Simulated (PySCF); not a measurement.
NICS in isomers of C7H6FNSi.

Probes without a nucleus sit at each ring's centroid and 1 Å off its mean plane on both sides; NICS is minus the shielding there, NICSzz its component along the normal. Level: GIAO PBE0/pcSseg-1 (PySCF, non-relativistic, gas phase) on the GFN2-xTB geometries, one conformer each. Atom numbers follow the mapped SMILES.

Question: Order these rings by mean NICS(1)zz, lowest (most negative) first (ppm).
A. ring C4–C5–C6–C7–Si10 in `[N:1]#[C:2]/[CH:3]=[C:4]1[CH:5]=[CH:6]/[C:7](=[CH:8]\[F:9])[SiH2:10]/1`
B. ring C5–C6–C7–C8 in `[N:1]#[C:2][SiH2:3]/[CH:4]=[C:5]1[CH:6]=[CH:7][C:8]/1=[CH:9]\[F:10]`
C. ring C5–C6–C7–C8–Si10 in `[N:1]#[C:2][C:3]#[C:4][C@@H:5]1[CH:6]=[CH:7][C@H:8]([F:9])[SiH2:10]1`
D. ring C4–C5–C6–C7–C9–C10 in `[N:1]#[C:2][SiH2:3][c:4]1[cH:5][cH:6][c:7]([F:8])[cH:9][cH:10]1`
E. ring C5–C6–C7–C8 in `[N:1]#[C:2][SiH2:3]/[CH:4]=[C:5]1[CH:6]=[CH:7][C:8]/1=[CH:9]/[F:10]`

Answer: D (-27.8), C (-2.0), A (-0.1), E (4.1), B (5.9).

| SMILES | ring | NICS(0) | NICS(1) | NICS(1)zz | HOMA | rms pucker (Å) | ring atoms with four or more neighbours |
| --- | --- | --- | --- | --- | --- | --- | --- |
| N#C[SiH2]c1ccc(F)cc1 | 6-membered carbocycle; formal bonds all aromatic | -9.7 | -11.3 | -27.8 | 0.99 | 0.00 | 0 |
| N#CC#C[C@@H]1C=C[C@H](F)[SiH2]1 | 5-membered ring with Si; formal bonds 1 double, 4 single | -2.9 | -3.7 | -2.0 | – | 0.08 | 3 |
| N#C/C=C1C=C/C(=C\F)[SiH2]/1 | 5-membered ring with Si; formal bonds 1 double, 4 single | 0.8 | -2.7 | -0.1 | – | 0.00 | 1 |
| N#C[SiH2]/C=C1C=CC/1=C/F | 4-membered carbocycle; formal bonds 1 double, 3 single | 4.4 | -2.1 | 4.1 | -0.75 | 0.00 | 0 |
| N#C[SiH2]/C=C1C=CC/1=C\F | 4-membered carbocycle; formal bonds 1 double, 3 single | 5.3 | -1.6 | 5.9 | -0.73 | 0.00 | 0 |

NICS(0) gives the same order. The isotropic NICS(1) gives the same order. HOMA uses Krygowski's 1993 parameters; it is left out where a ring has a four-coordinate atom, a triple bond, no multiple bond or a kind of bond without parameters. NICS(1) and NICS(1)zz are means over the two faces.

Cost: 5 timed runs behind this (PBE0/pcSseg-1 NMR shielding; inputs of 16 atoms) took 59 to 86 s of wall time each (median 70 s), on one thread of Arm Neoverse N1 or Arm Neoverse V1. The hosts were shared with other jobs, which can slow a run.
